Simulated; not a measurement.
Correlation energies from several functionals, in hartree. Species: Pd [Kr] 4d10; As [Ar] 3d10 4s2 4p3; Be [He] 2s2; N4+ [He] 2s1; Hs+ [Rn] 5f14 6d5 7s2. Calculated with a radial shooting solver on a logarithmic mesh with Libxc functionals: non-relativistic Kohn-Sham, PBE, spin-polarised, spherical densities, point nucleus. Every spin shell is full or empty, so the densities are truly spherical. Functionals are evaluated on that one density, not self-consistently.

functional,Pd,As,Be,N4+,Hs+
PW92,-4.3417,-2.9270,-0.22437,-0.21464,-11.620
VWN5,-4.3608,-2.9411,-0.22511,-0.21566,-11.665
Wigner,-2.4561,-1.6709,-0.18369,-0.11384,-5.7294
Chachiyo,-4.2824,-2.8820,-0.21918,-0.21101,-11.501
PBEsol,-2.7350,-1.7847,-0.10441,-0.073787,-7.8106
LYP,-2.3159,-1.5567,-0.095138,-0.074537,-5.9406
P86,-2.7351,-1.7725,-0.093238,-0.065780,-7.8576
PW91,-2.6075,-1.6918,-0.094175,-0.069551,-7.5089
TPSS,-2.4162,-1.5608,-0.086894,-0.055198,-7.0174
r2SCAN,-2.4324,-1.5802,-0.083600,-0.056094,-7.0939
B95,-2.9222,-1.8590,-0.092817,-0.077260,-8.7971
Tao-Mo,-2.3294,-1.4861,-0.064375,-0.039802,-6.8995

Run times: 5 timed runs behind this needed 0.07 to 0.31 s of wall time each (median 0.17 s), on one thread (processor not recorded).
